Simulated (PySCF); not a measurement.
Estimate the missing entries of this data sheet.

Compound: WCp(SnMe3)(CO)3, C₁₁H₁₄O₃SnW (singlet state).
Cartesian coordinates in Å at the PBE0-D3(BJ)/def2-SVP level; atoms count from 1:
```xyz
30
C11H14O3SnW angstrom
W     -1.3463   -0.0061    0.3295
C      0.1033    0.0006    2.2254
C     -0.6913   -1.1812    2.2767
C     -2.0509   -0.7921    2.4167
C     -2.0976    0.6385    2.4491
C     -0.7672    1.1231    2.3324
H      1.1899    0.0383    2.1679
H     -0.3181   -2.2032    2.2287
H     -2.9014   -1.4651    2.5125
H     -2.9911    1.2474    2.5774
H     -0.4629    2.1686    2.3351
Sn     1.1781    0.0234   -1.0388
C      0.9741    0.0329   -3.1811
C      2.2574    1.7950   -0.4266
C      2.2741   -1.7422   -0.4393
H      1.9642    0.0319   -3.6598
H      0.4245    0.9308   -3.4964
H      0.4189   -0.8589   -3.5039
H      1.6758    2.6876   -0.6967
H      2.4308    1.7969    0.6591
H      3.2294    1.8341   -0.9402
H      2.4315   -1.7585    0.6488
H      1.7087   -2.6383   -0.7316
H      3.2543   -1.7607   -0.9384
C     -1.2000    1.5759   -0.8571
O     -1.1259    2.5431   -1.4884
C     -3.1686   -0.0024   -0.4560
O     -4.2430   -0.0010   -0.8693
C     -1.1883   -1.5536   -0.8982
O     -1.1059   -2.5058   -1.5507
```

```tsv
property	level	value
rotational constants A, B, C	PBE0-D3(BJ)/def2-SVP	0.513, 0.282, 0.262 GHz
dipole moment	B3LYP/def2-SVPD	?
HOMO energy	B3LYP/def2-SVPD	-6.24 eV
LUMO energy	B3LYP/def2-SVPD	-1.44 eV
lowest singlet excitation	TDDFT B3LYP/def2-SVPD	?
lowest triplet excitation (Tamm–Dancoff)	TDA B3LYP/def2-SVPD	?
static isotropic polarisability	B3LYP/def2-SVPD	217.1 au
13C chemical shifts (computed TMS as zero) by class	GIAO KT2/pcSseg-1 (def2-TZVP on Sn, def2-TZVP on W)	?
1H chemical shifts (computed TMS as zero) by class	GIAO KT2/pcSseg-1 (def2-TZVP on Sn, def2-TZVP on W)	5.02 (H7/H8/H9/H10/H11), 0.39 (H16/H17/H18/H19/H20/H21/H22/H23/H24) ppm
```

Gas-phase values; electronic properties from PySCF, density fitting. Geometry: PBE0-D3(BJ)/def2-SVP; no solvent or vibrations. Atoms past krypton carry effective core potentials; spin–orbit coupling is left out. Atoms bound to Sn and W lack the heavy atom's spin–orbit term in their shielding, so their NMR values are less reliable. NMR classes are plain means over equivalent atoms (diastereotopic ones count apart unless rotation or inversion swaps them), as if these changed places fast; in this geometry the members of some classes differ.

Q: The 13C chemical shifts (computed TMS as zero) by class?

A: 222.0 (C27), 215.1 (C25/C29), 84.9 (C2/C3/C4/C5/C6), -1.5 (C13/C14/C15) ppm.

Q: The lowest singlet excitation?

A: 3.73 eV (333 nm, f = 0.001).

Q: The dipole moment?

A: 4.51 D.

Q: Give the lowest triplet excitation (Tamm–Dancoff).

A: 3.30 eV.

The rotational constants make it an asymmetric top with κ = (2B − A − C)/(A − C) = -0.8, nearer the prolate limit (−1). In wavenumbers S1 is 30000 cm⁻¹ (1 eV = 8065.54 cm⁻¹). No computed singlet falls in the visible range (750 to 380 nm, 1.65 to 3.26 eV); S1 lies 0.47 eV above its blue end. The largest Löwdin shares of the HOMO are 0.44 on W1, 0.10 on C25, 0.10 on C29 and 0.08 on O26. The vertical singlet–triplet gap S1 − T1 is 0.43 eV (TDDFT singlet less Tamm–Dancoff triplet; S1: HOMO−1→LUMO, weight 0.98; T1: HOMO→LUMO+1, weight 0.97).

For the geometry optimisation (PBE0-D3(BJ)/def2-SVP), time: 12 min wall, 25 min CPU; peak memory 3.4 GiB. Hardware: 2 threads, Intel Xeon 6975P-C (x86_64), no GPU (shared host).
